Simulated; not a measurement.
Valence configurations of neutral fermium (all share [Rn]). All-electron calculation, non-relativistic Kohn-Sham, PBEsol, spin-unpolarised, spherical densities, point nucleus; relativity is left out, which matters for an element this heavy. Program: a radial shooting solver on a logarithmic mesh with Libxc functionals. Energies are relative to 5f12 7s2; eigenvalues in eV.

| valence | E (eV) | e(5f) | e(6d) | e(7p) | e(7s) |
|---|---|---|---|---|---|
| 5f13 7s1 | -7.513 | -6.616 | - | - | -2.174 |
| 5f12 7s2 | 0.000 | -14.035 | - | - | -3.353 |
| 5f12 6d1 7s1 | 1.289 | -12.367 | -1.355 | - | -2.820 |
| 5f12 7s1 7p1 | 2.053 | -15.176 | - | -1.817 | -3.904 |
| 5f12 6d2 | 2.855 | -11.409 | -0.886 | - | - |
| 5f12 7p2 | 4.177 | -16.244 | - | -2.206 | - |
| 5f11 6d1 7s2 | 13.866 | -19.441 | -3.483 | - | -3.699 |
| 5f11 7s2 7p1 | 16.617 | -22.861 | - | -2.283 | -4.927 |
| 5f10.5 6d1.5 7s2 | 22.367 | -22.077 | -4.030 | - | -3.816 |
| 5f10 6d2 7s2 | 31.914 | -24.701 | -4.557 | - | -3.912 |

NIST lists [Rn] 5f12 7s2 as the ground configuration; this level of theory puts 5f13 7s1 lower, by 7.513 eV. The energies are those of spherical spin-averaged densities, not of single terms. Relativity is left out, which favours d and f over s occupation in heavy atoms.

Time and hardware: 10 timed runs behind this took 0.18 to 0.26 s of wall time each (median 0.2 s), on one thread (processor not recorded).
